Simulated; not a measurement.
## Nudged elastic band run: B₁₆HCN₁₆

Input file:

```yaml
crystal:
  lattice:
    - [10.04, 0.0, 0.0]
    - [-5.02, 8.694895, 0.0]
    - [0.0, 0.0, 13.0]
  atoms:
    - { symbol: B, position: [-0.00356233, -0.0003623, 0.07525377] }
    - { symbol: "N", position: [0.16290994, 0.08276066, 0.07203897] }
    - { symbol: B, position: [-0.00338468, 0.24929292, 0.0744566] }
    - { symbol: "N", position: [0.16306031, 0.33272662, 0.07073813] }
    - { symbol: B, position: [0.00147394, 0.49823683, 0.08333794] }
    - { symbol: "N", position: [0.16474587, 0.58301841, 0.06944454] }
    - { symbol: B, position: [0.0005866, 0.75516138, 0.08532874] }
    - { symbol: "N", position: [0.16414464, 0.83383559, 0.07132255] }
    - { symbol: B, position: [0.2473572, 0.00084941, 0.06944451] }
    - { symbol: "N", position: [0.41300072, 0.08272533, 0.0685288] }
    - { symbol: B, position: [0.24683277, 0.24965386, 0.07206566] }
    - { symbol: "N", position: [0.41250686, 0.33257227, 0.0754203] }
    - { symbol: B, position: [0.24776013, 0.49913429, 0.06743365] }
    - { symbol: "N", position: [0.41324504, 0.58308566, 0.06615307] }
    - { symbol: B, position: [0.24767959, 0.75021066, 0.06914388] }
    - { symbol: "N", position: [0.41342831, 0.83316859, 0.06698359] }
    - { symbol: B, position: [0.49679031, 4.095e-05, 0.068708] }
    - { symbol: "N", position: [0.66338055, 0.08330767, 0.07123415] }
    - { symbol: B, position: [0.49629231, 0.24918809, 0.07674601] }
    - { symbol: "N", position: [0.66033652, 0.32986152, 0.0881586] }
    - { symbol: B, position: [0.49659742, 0.49997293, 0.07479374] }
    - { symbol: "N", position: [0.66028446, 0.58363361, 0.08557036] }
    - { symbol: B, position: [0.49682968, 0.74960831, 0.06742574] }
    - { symbol: "N", position: [0.66330016, 0.83319803, 0.07043448] }
    - { symbol: B, position: [0.74628946, -0.00038448, 0.07151248] }
    - { symbol: "N", position: [0.91321075, 0.08287502, 0.07378294] }
    - { symbol: B, position: [0.74481789, 0.24981412, 0.08085893] }
    - { symbol: "N", position: [0.91369063, 0.33330518, 0.08129798] }
    - { symbol: B, position: [0.73472382, 0.49476562, 0.11879075] }
    - { symbol: "N", position: [0.92381467, 0.58719482, 0.10563795] }
    - { symbol: B, position: [0.74456487, 0.74787636, 0.08002966] }
    - { symbol: "N", position: [0.91328889, 0.83267362, 0.08216139] }
    - { symbol: C, position: [0.84733871, 0.54991119, 0.21066376], spin: 0.17 }
    - { symbol: H, position: [0.90278621, 0.51593767, 0.26894527] }
magnetization:
  spin_polarized: true
basis:
  ecutwfc: 420.0
kpoints:
  mp_grid: { grid: [1, 1, 1] }
hamiltonian:
  xc: pbe
  dispersion: d3bj
scf:
  occupations: { method: gaussian, width: 0.05 }
  lower_state_search: "off"
neb:
  images: 7
  f_tol: 0.05
  initial_path: idpp
  max_iterations: 39
  spring: { min: 2.0, max: 10.0 }
  final_atoms:
    - { symbol: B, position: [0.00302646, 0.00652936, 0.08384217] }
    - { symbol: "N", position: [0.16615313, 0.08268523, 0.08004442] }
    - { symbol: B, position: [7.15e-05, 0.25105707, 0.06638014] }
    - { symbol: "N", position: [0.16648998, 0.33278806, 0.0679988] }
    - { symbol: B, position: [0.00032162, 0.49952593, 0.06000638] }
    - { symbol: "N", position: [0.1669377, 0.58324281, 0.06547038] }
    - { symbol: B, position: [0.00083456, 0.73901773, 0.10486314] }
    - { symbol: "N", position: [0.16918232, 0.83311142, 0.08960604] }
    - { symbol: B, position: [0.25007142, -0.00278736, 0.08263007] }
    - { symbol: "N", position: [0.41608685, 0.08190977, 0.07590494] }
    - { symbol: B, position: [0.25072382, 0.25038602, 0.07416971] }
    - { symbol: "N", position: [0.41624295, 0.33243606, 0.07756883] }
    - { symbol: B, position: [0.24978948, 0.49986084, 0.06751309] }
    - { symbol: "N", position: [0.41614084, 0.58242203, 0.07062251] }
    - { symbol: B, position: [0.25035846, 0.75009509, 0.0750481] }
    - { symbol: "N", position: [0.41679806, 0.83258102, 0.07100226] }
    - { symbol: B, position: [0.49959395, -0.00096453, 0.07275149] }
    - { symbol: "N", position: [0.66640442, 0.08182963, 0.06974455] }
    - { symbol: B, position: [0.50078638, 0.24885647, 0.07839292] }
    - { symbol: "N", position: [0.66520488, 0.32969118, 0.08119133] }
    - { symbol: B, position: [0.49944847, 0.49906191, 0.07695746] }
    - { symbol: "N", position: [0.66506638, 0.58325693, 0.08513882] }
    - { symbol: B, position: [0.49844927, 0.74859643, 0.07011638] }
    - { symbol: "N", position: [0.66593868, 0.83254894, 0.0732043] }
    - { symbol: B, position: [0.74911949, -0.00056994, 0.07149623] }
    - { symbol: "N", position: [0.91679072, 0.08342281, 0.07240289] }
    - { symbol: B, position: [0.74842745, 0.24902361, 0.07056138] }
    - { symbol: "N", position: [0.91586356, 0.332533, 0.06194975] }
    - { symbol: B, position: [0.75410662, 0.49902871, 0.09620454] }
    - { symbol: "N", position: [0.91629045, 0.58601341, 0.04458962] }
    - { symbol: B, position: [0.74191622, 0.74519901, 0.08640559] }
    - { symbol: "N", position: [0.91482433, 0.83611292, 0.11293239] }
    - { symbol: C, position: [0.90476911, 0.58562217, 0.16966173] }
    - { symbol: H, position: [0.90999272, 0.84198747, 0.19208927] }
  order_check: true
```

Launched with:

```bash
$ dft run input.yaml --threads 2 --pin off --max-ram 5120MiB --backend cpu --events-out ev --progress --plain --runs-dir out
```

Output, in part (warnings, iteration lines):

```
NEB end point (image 0): max|allowed force component| = 2.008e-2 eV/Å (the criterion of neb.relax_end_points is 1.000e-2)
NEB end point (image 8): max|allowed force component| = 2.232e-2 eV/Å (the criterion of neb.relax_end_points is 1.000e-2)
NEB iter   1: max|band force component| = 4.570e0 eV/Å  barrier→ = 4.9134 eV  barrier← = 2.6585 eV  Δτ_max = 0.2000 Å  (146 SCF iters)
NEB iter   2: max|band force component| = 4.215e0 eV/Å  barrier→ = 4.0235 eV  barrier← = 1.7686 eV  Δτ_max = 0.2000 Å  (82 SCF iters)
NEB iter   3: max|band force component| = 7.439e0 eV/Å  barrier→ = 3.3296 eV  barrier← = 1.0748 eV  Δτ_max = 0.1018 Å  (74 SCF iters)
NEB iter   4: max|band force component| = 3.985e0 eV/Å  barrier→ = 3.0778 eV  barrier← = 0.8229 eV  Δτ_max = 0.2000 Å  (68 SCF iters)
NEB iter   5: max|band force component| = 3.419e0 eV/Å  barrier→ = 2.9240 eV  barrier← = 0.6691 eV  Δτ_max = 0.2000 Å  (71 SCF iters)
NEB iter   6: max|band force component| = 2.830e0 eV/Å  barrier→ = 2.9238 eV  barrier← = 0.6690 eV  Δτ_max = 0.2000 Å  (71 SCF iters)
NEB iter   7: max|band force component| = 1.794e0 eV/Å  barrier→ = 2.9558 eV  barrier← = 0.7009 eV  Δτ_max = 0.1994 Å  (72 SCF iters)
NEB iter   8: max|band force component| = 1.196e0 eV/Å  barrier→ = 2.8466 eV  barrier← = 0.5917 eV  Δτ_max = 0.1957 Å  (67 SCF iters)
[... lines left out ...]
```

It converged. Neighbouring images differ by up to 1.4 eV, so the band resolves the path poorly. By the program's own check the climbing image is of a kind that is not told: the force calls were inconclusive, a negative curvature could not be distinguished from the path's own, the only one lies far off the path, or fixed occupations may fill a level only in part (lowest curvatures found: -10.46 and 0.60 eV/Å²). Limits of this set-up: coarse k mesh, slab without dipole correction, a typed lattice constant that wasn't relaxed here.

Final band (atoms are numbered from 1 in the order of the input):

```json
{"image": "0", "path coordinate (Å)": "0.00", "energy (eV)": "0.00", "C33–H34 (Å)": "1.09", "B7–C33 (Å)": "2.47", "N32–H34 (Å)": "3.96"}
{"image": "1", "path coordinate (Å)": "1.03", "energy (eV)": "0.01", "C33–H34 (Å)": "1.09", "B7–C33 (Å)": "2.52", "N32–H34 (Å)": "3.30"}
{"image": "2", "path coordinate (Å)": "2.06", "energy (eV)": "0.12", "C33–H34 (Å)": "1.09", "B7–C33 (Å)": "2.37", "N32–H34 (Å)": "2.65"}
{"image": "3", "path coordinate (Å)": "3.09", "energy (eV)": "1.53", "C33–H34 (Å)": "1.19", "B7–C33 (Å)": "1.93", "N32–H34 (Å)": "1.75"}
{"image": "4", "path coordinate (Å)": "3.40", "energy (eV)": "2.61", "C33–H34 (Å)": "1.42", "B7–C33 (Å)": "1.79", "N32–H34 (Å)": "1.42"}
{"image": "5", "path coordinate (Å)": "3.61", "energy (eV)": "2.89", "C33–H34 (Å)": "1.61", "B7–C33 (Å)": "1.73", "N32–H34 (Å)": "1.22"}
{"image": "6", "path coordinate (Å)": "3.84", "energy (eV)": "2.71", "C33–H34 (Å)": "1.85", "B7–C33 (Å)": "1.67", "N32–H34 (Å)": "1.08"}
{"image": "7", "path coordinate (Å)": "4.13", "energy (eV)": "2.43", "C33–H34 (Å)": "2.16", "B7–C33 (Å)": "1.62", "N32–H34 (Å)": "1.04"}
{"image": "8", "path coordinate (Å)": "4.68", "energy (eV)": "2.25", "C33–H34 (Å)": "2.56", "B7–C33 (Å)": "1.59", "N32–H34 (Å)": "1.03"}
```

Time of the run: 21 min on 2 threads of Intel(R) Xeon(R) Platinum 8488C (Sapphire Rapids), on a shared host, peak memory 2.8 GiB.
